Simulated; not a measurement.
Saddle point of C2H7BO2, closed shell (C₂H₇BO₂ ([CH3][O][B]([CH3])[OH]) → CH₃BO ([CH3][B][O]) + CH₄O ([CH3][OH]); bonds formed: O2–H5; bonds broken: B1–O2, O4–H5), PBE0-D4/def2-TZVP structure:

B1  (-0.919, 0.404, 0.210)
O2  (-0.059, 0.145, -1.088)
C3  (1.362, 0.065, -1.039)
O4  (-1.432, 1.539, -0.109)
H5  (-0.557, 1.151, -1.147)
C6  (-0.899, -0.651, 1.352)
H7  (1.641, -0.882, -0.577)
H8  (1.749, 0.096, -2.056)
H9  (1.781, 0.893, -0.459)
H10  (0.107, -0.769, 1.768)
H11  (-1.207, -1.633, 0.983)
H12  (-1.567, -0.358, 2.162)
(Å)

Energies are electronic, without zero-point energy. Barriers and step energies count from the start structure reached by relaxing down the imaginary mode; all methods use the PBE0-D4 structures, on which another method's saddle can fall below an end. Computed with an electronic-structure code (basis: def2-TZVPP, with def2-QZVPP for the basis limit); correlated methods freeze the cores. B3LYP uses VWN-RPA correlation. Extrapolation: Hartree–Fock as exp(−7.88 √X), correlation as X^−2.97.

```tsv
method	barrier (kcal/mol)	step energy (kcal/mol)
SPW92	43.37	42.68
PBE-D4	44.76	33.99
BLYP-D4	46.27	30.48
r2SCAN-D4	48.59	36.95
B97M-V	52.23	36.11
PBE0-D4	49.66	37.65
B3LYP-D4	50.09	34.03
r2SCAN0-D4	51.88	39.42
BHLYP-D4	55.63	38.02
CAM-B3LYP-D4	51.10	36.45
wB97X-V	?	36.96
wB97M-V	50.37	35.98
B2PLYP	?	33.47
PBE-QIDH	?	38.54
RPA on PBE	49.37	33.84
HF	63.45	37.02
MP2	48.91	34.73
CCSD	53.18	36.29
CCSD(T)	50.67	35.51
```

(1) Fill in the withheld barriers. (Judge from chemistry; the value comes from the calculation.)

T1 diagnostic: at most 0.015.

Answers

(1) Computed: wB97X-V 51.04; B2PLYP 49.89; PBE-QIDH 51.48 kcal/mol. Each is the energy of the saddle less that of the start structure, by the same method.

For comparison, the barrier by CCSD(T) at an estimated basis limit (MP2 extrapolated from triple and quadruple zeta, plus CCSD(T) − MP2 in triple zeta) is 51.06 kcal/mol.

Labels in which every atom is bracketed show which atoms are joined, not bond orders.

For scale, one of the runs: CCSD(T)/def2-TZVPP, 253 basis functions, launched by `dft run in.yaml --threads 4 --pin off --events-out ev --progress --plain --max-ram 9574MiB`. Time: 3.2 min of wall clock on 4 CPU threads of an Arm Neoverse V1; the host was shared. Peak host memory: 6 GiB.
